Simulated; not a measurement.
Results of a calculation; reference values are marked as such.
Neutral seaborgium, configuration [Rn] 5f14 6d4 7p2 (not the ground configuration). Code: a radial shooting solver on a logarithmic mesh with Libxc functionals. Model: scalar-relativistic Kohn-Sham, SCAN, spin-unpolarised, spherical densities, finite nucleus; meta-GGA in the generalised Kohn-Sham scheme; Fermi nuclear charge, rms radius 5.97 fm (estimated from 0.836 A^(1/3) + 0.57 fm).

Radial electron density D(r) = 4 pi r^2 rho(r):

```
   r/bohr * D(r) (the largest magnitude, 218, reaches the edge; | marks zero)
0.0004731 |    *
0.0005596 |     *
0.0006567 |       *
0.0007769 |        *
0.0009117 |          *
 0.001078 |            *
 0.001266 |               *
 0.001497 |                 *
 0.001757 |                    *
 0.002078 |                        *
 0.002439 |                           *
 0.002885 |                              *
 0.003386 |                                  *
 0.004005 |                                    *
 0.004738 |                                       *
  0.00556 |                                        *
 0.006577 |                                        *
 0.007718 |                                       *
  0.00913 |                                     *
  0.01071 |                                   *
  0.01267 |                                  *
  0.01487 |                                  *
  0.01759 |                                     *
  0.02065 |                                         *
  0.02442 |                                               *
  0.02866 |                                                    *
   0.0339 |                                                      *
  0.04011 |                                                    *
  0.04707 |                                               *
  0.05568 |                                           *
  0.06534 |                                           *
  0.07729 |                                                *
   0.0907 |                                                     *
   0.1073 |                                                    *
   0.1259 |                                             *
   0.1489 |                                     *
   0.1748 |                                   *
   0.2068 |                                       *
   0.2446 |                                        *
    0.287 |                                  *
   0.3395 |                       *
   0.3984 |                *
   0.4713 |               *
   0.5531 |               *
   0.6543 |             *
   0.7678 |          *
   0.9083 |       *
    1.066 |     *
    1.261 |   *
     1.48 |  *
     1.75 | *
     2.07 |*
     2.43 |*
    2.874 *
    3.373 *
     3.99 *
    4.682 *
    5.539 *
      6.5 *
    7.689 *
    9.023 *
    10.67 *
    12.53 *
    14.82 *
```

D(r) has 5 maxima, at r = 0.00617, 0.0342, 0.0983, 0.233, 0.540 bohr, and minima at 0.0136, 0.0603, 0.168, 0.456 bohr, inside which lie 1.80, 10.60, 30.23, 63.06 electrons.

Timing: the calculation behind this needed 0.17 s of wall time on one thread (processor not recorded).
